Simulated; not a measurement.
Cost and result up the ladder for cis-MnF2(acac)2 (C10H14F2MnO4) (31 atoms). The state is a quartet with charge 0. Geometry: PBE-D4/def2-SVP.

Cartesian coordinates in Å:
```
Mn 0.8496 -0.2044 0.3446
F 1.4704 -1.6268 1.1721
F 2.3537 0.7067 0.3789
O -0.8594 -1.1215 0.1771
C -1.5597 -1.5271 1.1698
C -2.6313 -2.5301 0.8256
C -1.3970 -1.0778 2.4981
C -0.5193 -0.0313 2.8450
C -0.5128 0.5363 4.2415
O 0.3046 0.5330 2.0381
H -3.3066 -2.7413 1.6742
H -3.2169 -2.1634 -0.0406
H -2.1433 -3.4738 0.5045
H -2.0615 -1.4803 3.2729
H -1.3034 0.1020 4.8793
H -0.6321 1.6371 4.1926
H 0.4788 0.3438 4.7005
O 1.3360 -0.9281 -1.3723
C 1.5692 -0.2220 -2.4191
C 2.2732 -0.9628 -3.5272
C 1.1923 1.1261 -2.5813
C 0.3853 1.8097 -1.6462
C -0.1256 3.1965 -1.9439
O 0.0128 1.3258 -0.5204
H 2.3656 -0.3599 -4.4483
H 3.2836 -1.2559 -3.1750
H 1.7281 -1.9025 -3.7468
H 1.4416 1.6279 -3.5246
H 0.0757 3.5114 -2.9836
H 0.3616 3.9100 -1.2471
H -1.2133 3.2425 -1.7385
```

The program on 2 threads of AMD EPYC 7R13 on a shared host and a share (18 GiB) of an NVIDIA H100 80GB HBM3. Times are rough, and most runs start from the orbitals of an earlier one. r2SCAN0-D4/def2-TZVP serves as the yardstick here, not as an exact answer. Differences are given only for rows in sets of like size (and for xTB, whose basis is part of the method), since another set adds its own error. Binding counts from free atoms at the same level (Mn sextet, F doublet, O triplet, C triplet, H doublet; other spins of the atoms weren't run), without zero-point energy or a counterpoise term.

The 6-31G sets use Cartesian d functions. B3LYP takes the VWN-RPA correlation. Single mean-field runs in def2-TZVP are fitted with def2-universal-jkfit.

Run but left out: HF/STO-3G, MP2/def2-SVP (⟨S²⟩ 3.98 to 4.33, where a pure state has 3.75).

```json
{"level": "PBE-D4/def2-TZVP", "functions": "625", "binding energy per atom (eV)": "4.72", "difference from r2SCAN0-D4/def2-TZVP (eV)": "0.30", "remarks": "–"}
{"level": "revPBE-D4/def2-TZVP", "functions": "625", "binding energy per atom (eV)": "4.59", "difference from r2SCAN0-D4/def2-TZVP (eV)": "0.16", "remarks": "–"}
{"level": "PBE0-D4/def2-SVP", "functions": "325", "binding energy per atom (eV)": "4.60", "difference from r2SCAN0-D4/def2-TZVP (eV)": "–", "remarks": "–"}
{"level": "B3LYP-D4/6-31G", "functions": "201", "binding energy per atom (eV)": "4.42", "difference from r2SCAN0-D4/def2-TZVP (eV)": "–", "remarks": "–"}
{"level": "PBE-D4/def2-SVP", "functions": "325", "binding energy per atom (eV)": "4.80", "difference from r2SCAN0-D4/def2-TZVP (eV)": "–", "remarks": "–"}
{"level": "r2SCAN-D4/def2-TZVP", "functions": "625", "binding energy per atom (eV)": "4.58", "difference from r2SCAN0-D4/def2-TZVP (eV)": "0.16", "remarks": "–"}
{"level": "HF/6-31G", "functions": "201", "binding energy per atom (eV)": "2.86", "difference from r2SCAN0-D4/def2-TZVP (eV)": "–", "remarks": "spin-contaminated (⟨S²⟩ 3.98)"}
{"level": "HF/def2-TZVP", "functions": "625", "binding energy per atom (eV)": "3.07", "difference from r2SCAN0-D4/def2-TZVP (eV)": "-1.36", "remarks": "spin-contaminated (⟨S²⟩ 3.88)"}
{"level": "PBE0-D4/def2-TZVP (with forces)", "functions": "625", "binding energy per atom (eV)": "4.54", "difference from r2SCAN0-D4/def2-TZVP (eV)": "0.11", "remarks": "–"}
{"level": "r2SCAN0-D4/def2-TZVP (with forces)", "functions": "625", "binding energy per atom (eV)": "4.43", "difference from r2SCAN0-D4/def2-TZVP (eV)": "0.00", "remarks": "–"}
```

Problem. Estimate how long each takes.

Solution. HF/6-31G 2.8 s; HF/def2-TZVP 8.5 s; PBE-D4/def2-SVP 9 s; B3LYP-D4/6-31G 11 s; revPBE-D4/def2-TZVP 11 s; r2SCAN-D4/def2-TZVP 12 s; PBE-D4/def2-TZVP 12 s; PBE0-D4/def2-TZVP (with forces) 12 s; PBE0-D4/def2-SVP 13 s; r2SCAN0-D4/def2-TZVP (with forces) 18 s. On shared hardware such times vary by a factor of up to 3.
